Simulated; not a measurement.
The numbers below are computed, except where a source is named.
Species: Nb I. Configuration: [Kr] 4d3 5s1 5p1 (not the ground configuration).

Code: a radial shooting solver on a logarithmic mesh with Libxc functionals. Model: scalar-relativistic Kohn-Sham, BLYP, spin-unpolarised, spherical densities, point nucleus.

Energy parts (hartree):
part                       energy
total                 -3820.03308
kinetic                3933.45063
electron-nucleus      -9197.37862
Hartree                1562.92397
exchange-correlation   -119.02906

Orbitals (lengths in bohr, moments of r in powers of bohr; <r^-3> diverges for s and p1/2; r(max) is where P^2 peaks):
orbital  occ.  eigenvalue (hartree)  <r^-3>     <r^2>   r(max)
1s          2             -691.4731       -  0.001757  0.02349
2s          2             -96.83997       -   0.02944   0.1332
2p          6             -86.49508    2347   0.02318   0.1064
3s          2             -16.26057       -    0.2253   0.3956
3p          6             -12.88038   384.1    0.2316   0.3893
3d         10              -7.35224   50.52    0.2263   0.3343
4s          2              -2.27644       -     1.510    1.029
4p          6              -1.39301   53.18     1.919    1.119
4d          3              -0.20717   3.241     4.971    1.462
5s          1              -0.19749       -     13.75    2.919
5p          1              -0.07166   3.120     27.02    3.846

The highest occupied level is 5p at -1.950 eV. Summed over all electrons, <r^2> = 74.53 bohr^2, which gives a Langevin (diamagnetic) susceptibility term of -59 x 10^-6 cm^3/mol.

Timing: the calculation behind this needed 0.13 s (wall time) on one thread (processor not recorded).
